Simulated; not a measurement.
Compare A (`FC(F)[SiH2][SiH3]`) with its isomer B (`FC[SiH2][SiH2]F`).

Calculated with an electronic-structure code (gas phase, PBE0-D4/def2-TZVP geometries, no zero-point term in ΔE). CBS: MP2 limit from def2 TZ/QZ plus the TZ coupled-cluster correction, frozen cores. Functionals use def2-TZVPP. B3LYP here is the variant with VWN-RPA as its local correlation; programs differ in this. One conformer a species, not always the lowest.

Which isomer does CCSD(T)/CBS put lower? Give the gap. (An estimate is asked.)

Computed: B, by 180.0 kJ/mol.

Give E(B) − E(A) in kJ/mol with r2SCAN-D4, CCSD(T)/def2-TZVPP, B3LYP, PBE-D4, PBE0-D4, ωB97M-V, CCSD/def2-TZVPP. (An estimate is asked.)

Computed: r2SCAN-D4 -168.2, CCSD(T)/def2-TZVPP -173.4, B3LYP -173.1, PBE-D4 -159.0, PBE0-D4 -165.5, ωB97M-V -170.9, CCSD/def2-TZVPP -176.1. None reverses the order clearly.

Largest T1 diagnostic: 0.013.

From PBE to PBE0 (25 % exact exchange), in def2-TZVPP and without D4, E(B) − E(A) moves by −6.4 kJ/mol.

Wall times of runs on species here (11 atoms): PBE-D4/def2-TZVPP single point (2 runs), 2.6 to 4.4 s each; CCSD(T)/def2-TZVPP single point (2 runs), 2.9 to 4.9 min each. They ran on 4 threads of Arm Neoverse N1 or Arm Neoverse V1. The hosts were shared with other jobs. The program was a development build.
